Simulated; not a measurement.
Species: the beryllium ion Be3+. Configuration: 1s1.

All-electron calculation, non-relativistic Kohn-Sham, PBE, spin-polarised, spherical densities, point nucleus; open shells are filled with parallel spins first. Program: a radial shooting solver on a logarithmic mesh with Libxc functionals.

Energy parts (hartree):
| part | energy |
|---|---|
| total | -7.98075 |
| kinetic | 7.97452 |
| electron-nucleus | -15.97379 |
| Hartree | 1.24382 |
| exchange-correlation | -1.22530 |

Orbitals (lengths in bohr, moments of r in powers of bohr; <r^-3> diverges for s and p1/2):
| orbital | occ. | eigenvalue (hartree) | <1/r> | <r^-3> | <r^2> |
|---|---|---|---|---|---|
| 1s up | 1 | -7.07507 | 3.993 | - | 0.1912 |

The highest occupied level is 1s up at -192.52 eV. Summed over all electrons, <r^2> = 0.1912 bohr^2, which gives a Langevin (diamagnetic) susceptibility term of -0.151 x 10^-6 cm^3/mol. The spin density at the nucleus is 20.57 e/bohr^3 (1s 20.57), a Fermi contact field of 1.08e+03 T. For comparison, the ionisation energy in NIST's Atomic Spectra Database is 217.72 eV (theoretical). In exact Kohn-Sham theory the highest level is minus the ionisation energy, but local and semilocal functionals leave it too shallow, through self-interaction and a potential that decays too fast; potentials with the right tail come closer.

Run on one thread of a shared host, so times are rough (Arm Neoverse V1): 0.03 s of CPU time, 0.03 s wall, 13 iterations on 2476 mesh points.
